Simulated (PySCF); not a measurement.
# Es⁸⁹⁺: ionisation energy

Es⁸⁹⁺ [Ne] → Es⁹⁰⁺ [He] 2s2 2p5 [2p1/2^2 2p3/2^3, M_J = 3/2], as a difference of total energies. Calculation: PySCF 2.14, in an even-tempered Gaussian basis (16 s from 92 bohr⁻², ratio 2.4; 14 p from 120 bohr⁻², ratio 2.4; 5 d from 400 bohr⁻², ratio 2.6; 4 f from 610 bohr⁻², ratio 2.6); the two-component X2C-1e Hamiltonian. Correlated levels: nothing frozen; the 26 highest virtual spinors dropped. "Screened" scales the spin-orbit matrix elements by Boettger's factors to mimic the two-electron term; Breit and QED terms are absent.

| method | ionisation energy (eV) |
| --- | --- |
| GHF (spin-free) | 31137.8 |
| GMP2 (spin-free) | 31139.7 |
| GHF (screened spin-orbit) | 29721.2 |
| GMP2 (screened spin-orbit) | 29723.0 |

For this ion Breit and QED terms and the two-electron picture change, all absent here, outweigh the correlation shift from GHF to GMP2.

The spin-free rows lack the spin-orbit shift.

For comparison: 29700 ± 300 eV (theoretical estimate listed by NIST; NIST Atomic Spectra Database, ionization energies).
